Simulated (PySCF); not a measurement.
## Frontier levels across methods

C3H8Ge.
Z-matrix (Å and degrees, PBE0-D3(BJ)/def2-SVP geometry), rows numbered from 1:
```
C 
C   1  1.5481
Ge  2  1.9793  1   87.91
C   1  1.5481  2  102.28  3    22.19
H   1  1.1026  2  109.34  3   -93.64
H   1  1.1039  2  114.61  3   146.82
H   2  1.1014  1  111.97  3  -110.57
H   2  1.0988  1  116.42  3   123.76
H   3  1.5424  2  114.56  1    93.13
H   3  1.5428  2  119.81  1  -133.48
H   4  1.0988  1  116.43  2  -145.94
H   4  1.1014  1  111.98  2    88.38
```

Basis pcSseg-2 throughout (PySCF), one geometry. Geometry: PBE0-D3(BJ)/def2-SVP; no solvent, vibrations or thermal averaging. The calculation is non-relativistic, for germanium too.

Problem. How do the orbital energies, the gap and the dipole change with the method?

Solution. 
```
   method                    kind  HOMO (eV)  LUMO (eV)  gap (eV)  μ (D)  SCF cycles
     BLYP                     GGA      -6.47      -0.43      6.04   0.46          13
     OPBE                     GGA      -6.56      -0.34      6.22   0.45          12
    B97-D                     GGA      -6.57      -0.41      6.16   0.48          13
      PBE                     GGA      -6.60      -0.50      6.10   0.47          13
      KT2                     GGA      -6.67      -0.60      6.07   0.46          12
      KT3                     GGA      -6.68      -0.59      6.09   0.41          12
     BP86                     GGA      -6.70      -0.49      6.21   0.48          13
      LDA                     LDA      -6.71      -0.67      6.04   0.46          13
    B97-2           global hybrid      -7.52       0.26      7.78   0.40          11
    B3LYP           global hybrid      -7.57       0.01      7.58   0.39          12
     PBE0           global hybrid      -7.78       0.25      8.03   0.39          11
 mPW1PW91           global hybrid      -7.80       0.25      8.05   0.39          11
BHandHLYP           global hybrid      -8.85       0.92      9.77   0.31          10
CAM-B3LYP  range-separated hybrid      -9.11       1.07     10.19   0.32          10
  wB97X-D  range-separated hybrid      -9.60       1.93     11.53   0.35          11
  LC-wPBE  range-separated hybrid     -10.45       2.20     12.66   0.29          11
       HF            Hartree–Fock     -10.53       2.68     13.21   0.23          10
```

The HOMO spans 4.06 eV, from BLYP down to HF, and the gap runs from 6.04 eV (BLYP) to 13.21 eV (HF). Over the methods BLYP (0 %), OPBE (0 %), B97-D (0 %), PBE (0 %), KT2 (0 %), KT3 (0 %), BP86 (0 %), LDA (0 %), B97-2 (21 %), B3LYP (20 %), PBE0 (25 %), mPW1PW91 (25 %), BHandHLYP (50 %), HF (100 %), a straight line through the gap against the share of exact exchange rises by 0.72 eV for each 10 % (correlation coefficient 0.999). The dipole ranges from 0.23 D (HF) to 0.48 D (BP86). This basis has no diffuse functions.

The vertical ΔSCF ionisation energy at wB97X-D/def2-SVPD is 9.90 eV; −ε(HOMO) comes closest to it with wB97X-D (9.60 eV).

Timing: 18 timed runs behind this (inputs of 12 atoms) needed 26 to 73 s of wall time each (median 48 s), on one thread of various Arm Neoverse and Intel Xeon processors. Among them: B97-2/pcSseg-2 NMR shielding, 26 s; wB97X-D/pcSseg-2 NMR shielding, 35 s; HF/pcSseg-2 NMR shielding, 43 s; B97-D/pcSseg-2 NMR shielding, 51 s; BP86/pcSseg-2 NMR shielding, 55 s; TDDFT wB97X-D/def2-SVPD, 73 s. This isn't a like-for-like benchmark. The hosts were shared with other jobs.
